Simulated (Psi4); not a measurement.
I (SMILES [I+]), charge +1, triplet (core potentials on I); HF/def2-SVP (Psi4).

Starting point, a job that works:

The Psi4 input:
```
memory 2 GB

molecule {
1 3
I     0.00000000    0.00000000    0.00000000
}

set {
  basis def2-svp
  reference uhf
}

energy('scf')
print_variables()
```

It converges to -296.29709 Eh.

Edit:
```diff
-energy('scf')
+enrgy('scf')
 print_variables()
```

### Question
What does the program do after this edit?

### Answer
The driver's name is misspelt. The program stops before any SCF cycle: `NameError: name 'enrgy' is not defined`.

Edit:
```diff
 set {
-  basis def2-svp
+  basis 6-31g*
   reference uhf
```

### Question
What happens when this is run?

### Answer
6-31G* has no functions for one of the elements. The program stops before any SCF cycle: `psi4.driver.qcdb.exceptions.BasisSetNotFound: BasisSet::construct: Unable to find a basis set for atom 1 for key BASIS among:`.

Edit:
```diff
 set {
-  basis def2-svp
+  basis dfe2-svp
   reference uhf
```

### Question
What does the program do after this edit?

### Answer
The basis name is misspelt as dfe2-svp. The program stops before any SCF cycle: `psi4.driver.qcdb.exceptions.BasisSetNotFound: BasisSet::construct: Unable to find a basis set for atom 1 for key BASIS among:`.
